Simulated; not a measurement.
The structure below was handed to an optimiser as a first guess. Al(Me)2Cl (intended: SMILES [CH3][Al]([CH3])[Cl]), torsions set: C2-Al1-C6-H7 = 90 deg, C6-Al1-C2-H3 = 60 deg.

```xyz
10

Al    -0.3753     0.4236    -0.3864
C      1.4728    -0.0368    -0.9882
H      1.5772    -1.1129    -1.1486
H      2.2278     0.2375    -0.2443
H      1.7578     0.4648    -1.9180
C     -1.1675    -0.3110     1.2904
H     -0.9642     0.3291     2.1550
H     -0.7833    -1.3028     1.5454
H     -2.2551    -0.3890     1.2166
Cl    -1.4900     1.6977    -1.5218
```
Charge 0, spin multiplicity 1.

Calculation: PBE/def2-TZVP, restricted.

After 28 energy evaluations the energy has fallen by 2.29 kcal/mol and the intended bonds are there. The end point (C1): very flat minimum (lowest mode 9i cm⁻¹; its symmetry is not resolved). The set torsions now read 115, 71°.

Final geometry:
```xyz
10

Al    -0.3169     0.4014    -0.3286
C      1.4539    -0.0768    -1.0072
H      1.4513    -1.1117    -1.3879
H      2.2100    -0.0397    -0.2071
H      1.7806     0.5793    -1.8256
C     -1.1440    -0.2903     1.3029
H     -1.2861     0.5188     2.0373
H     -0.5403    -1.0762     1.7797
H     -2.1439    -0.7012     1.0943
Cl    -1.4644     1.7967    -1.4577
```

Bonds are judged by distance (1.2 times the sum of covalent radii, 1.32 for bridging hydrogen, 1.5 where pieces are held stiffly; atoms across a flat four-ring of two O, N, S or halogen bridges, and doubly bridged s-block atoms, are not joined).
